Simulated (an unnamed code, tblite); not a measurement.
Forces on C₄H₄CuO₁₀²⁻ (relaxed from a model of cis-[Cu(H2O)2(ox)2]2-, whose bonding it doesn't keep) at its r2SCAN-D4/def2-SVP geometry. Charge -2, multiplicity 2.

The xTB rows come from tblite. Single mean-field runs in def2-TZVP are fitted with def2-universal-jkfit. A multiply charged anion in the gas phase is held together partly by the finite basis. At PBE-D4/def2-TZVP the highest occupied level of the charge -2 doublet lies above zero (up to 2.08 eV). The electron is either unbound and held by the finite basis, or the level is raised by self-interaction error. In the doublet geometry the species has come apart into loosely held pieces.

GFN1-xTB (tblite), largest force 1.12 eV/Å:

```xyz
19
positions Å, forces eV/Å
C    -2.242   -0.697    1.209    0.555   -0.330   -0.084
C    -2.788    0.676    0.668    0.048    0.472   -0.250
C     1.961   -0.269   -1.977   -0.099   -0.444    0.480
C     1.305    0.987   -2.653   -0.313    0.446   -0.108
Cu   -0.315    0.331   -0.536    0.017    0.322    0.024
O     1.456   -1.615    1.557   -0.248   -0.034   -0.286
O     0.875    1.107    1.631   -0.295   -0.494   -0.033
O    -1.049   -0.982    0.770   -1.020    0.013    0.469
O    -2.895   -1.387    1.981    0.017    0.012    0.012
O    -3.912    1.058    0.982    0.108   -0.001   -0.049
O    -1.948    1.316   -0.077   -0.801   -0.323    0.632
O     1.262   -0.746   -0.986    0.688    0.168   -0.794
O     3.024   -0.728   -2.372   -0.016    0.007   -0.002
O     1.820    1.490   -3.648   -0.090   -0.035    0.092
O     0.227    1.398   -2.072    0.795   -0.140   -0.636
H     1.666   -1.464    0.605    0.091   -0.050    0.331
H     0.477   -1.671    1.476    0.294   -0.038    0.161
H     1.159    0.159    1.680    0.049    0.348   -0.028
H    -0.081    1.037    1.762    0.222    0.099    0.067
```

GFN2-xTB (tblite), largest force 0.89 eV/Å:

```
C 0.326 0.279 -0.407
C 0.394 -0.156 -0.128
C -0.471 0.158 0.232
C -0.102 -0.162 0.321
Cu -0.010 0.209 -0.174
O -0.438 0.030 -0.564
O -0.425 -0.589 0.067
O -0.814 -0.047 0.360
O 0.250 0.031 -0.113
O 0.288 0.047 -0.132
O -0.526 -0.273 0.390
O 0.523 0.157 -0.596
O -0.229 -0.025 0.175
O -0.261 -0.020 0.246
O 0.502 -0.186 -0.381
H 0.145 -0.044 0.412
H 0.341 -0.035 0.228
H 0.233 0.332 0.010
H 0.273 0.294 0.054
```

PBE-D4/def2-TZVP (unnamed code), largest force 0.63 eV/Å:

```
C 0.064 0.335 -0.267
C 0.261 -0.355 0.071
C -0.323 0.279 -0.009
C 0.069 -0.327 0.280
Cu -0.164 -0.069 -0.195
O 0.223 -0.122 0.247
O 0.225 0.334 0.167
O 0.080 -0.263 0.015
O -0.288 -0.392 0.397
O -0.542 0.258 0.119
O 0.041 0.367 -0.222
O 0.051 -0.238 0.101
O 0.531 -0.278 -0.157
O 0.195 0.301 -0.495
O -0.266 0.316 -0.036
H 0.200 -0.006 -0.269
H -0.308 -0.101 0.104
H 0.212 -0.160 0.088
H -0.259 0.120 0.062
```

Wall times with 19 atoms in the input: PBE-D4/def2-TZVP single point in the unnamed code, 7.5 s on one NVIDIA H100 GPU, with 2 threads of AMD EPYC 7R13. Each time covers all that its run computed. The hosts and some GPUs were shared, so the times are rough. The unnamed code was a development build.
